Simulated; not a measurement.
Total energies of RuCp(CO)2(CN) (C8H5NO2Ru) from the program at r2SCAN-D4/def2-TZVP, gas phase (1 Eh = 27.2114 eV = 2625.5 kJ/mol). The reference geometry is relaxed at r2SCAN-D4/def2-SVP.

| state | geometry | energy (Eh) |
| --- | --- | --- |
| charge 0 singlet | reference | -608.05425 |
| charge 1 doublet | reference | -607.73089 |
| charge -1 doublet | reference | -608.05596 |
| charge 0 triplet | relaxed at r2SCAN-D4/def2-SVP | -607.96444 |
| free Ru atom (quintet) | – | -94.83724 |
| free C atom (triplet) | – | -37.83292 |
| free H atom (doublet) | – | -0.49993 |
| free O atom (triplet) | – | -75.05861 |
| free N atom (quartet) | – | -54.58101 |

In the def2 sets Ru takes a core potential; there is no spin–orbit coupling.

(1) Work out the vertical ionisation energy to the doublet.

(2) Work out the vertical electron affinity, to the doublet.

(3) Give the fundamental gap IE − EA, the Mulliken electronegativity (IE + EA)/2 and the hardness (IE − EA)/2.

(4) Which of the charge 0 states is lowest, and how far above it are the others?

(5) What is the binding energy per atom against free atoms?

(1) E(charge 1 doublet) − E(charge 0 singlet) = -607.73089 − (-608.05425) = 0.32336 Eh = 8.80 eV. For comparison, −ε of the highest occupied level is 6.37 eV at this level, 2.43 eV less.

(2) E(charge 0 singlet) − E(charge -1 doublet) = -608.05425 − (-608.05596) = 0.00171 Eh = 0.05 eV; so near zero that its sign isn't settled. The basis lacks diffuse functions, which makes affinities too small.

(3) From the values in Eh: IE − EA = 0.32336 − 0.00171 = 0.32165 Eh = 8.75 eV; (IE + EA)/2 = 4.42 eV; (IE − EA)/2 = 4.38 eV. The HOMO–LUMO gap of the same run is 4.05 eV, 4.70 eV smaller than the fundamental gap.

(4) The singlet. triplet: -607.96444 − (-608.05425) = 0.08981 Eh = 235.8 kJ/mol. A quintet, which d6 allows, wasn't run and may lie lower.

(5) Atoms: 1 × (-94.83724) + 8 × (-37.83292) + 5 × (-0.49993) + 2 × (-75.05861) + 1 × (-54.58101) = -604.69848 Eh. Binding: -604.69848 − (-608.05425) = 3.35577 Eh = 91.32 eV, or 5.37 eV for each of 17 atoms (no zero-point energy, no counterpoise term).

At r2SCAN-D4/def2-TZVP the highest occupied level of the charge -1 doublet lies above zero (up to 2.24 eV). Energy differences put its binding near zero (0.05 eV; vertical, to the charge 0 singlet, at r2SCAN-D4/def2-TZVP), which leaves it undecided.

Timing: 4 timed runs behind this (r2SCAN-D4/def2-TZVP single point; inputs of 17 atoms) needed 15 to 70 s of wall time each, on 4 threads of Intel Xeon at 2.6 GHz. Launch command: `dft run in.yaml --threads 4 --pin off --events-out ev --progress --plain --max-ram 6963MiB`. The hosts were shared with other jobs. The program was a development build.
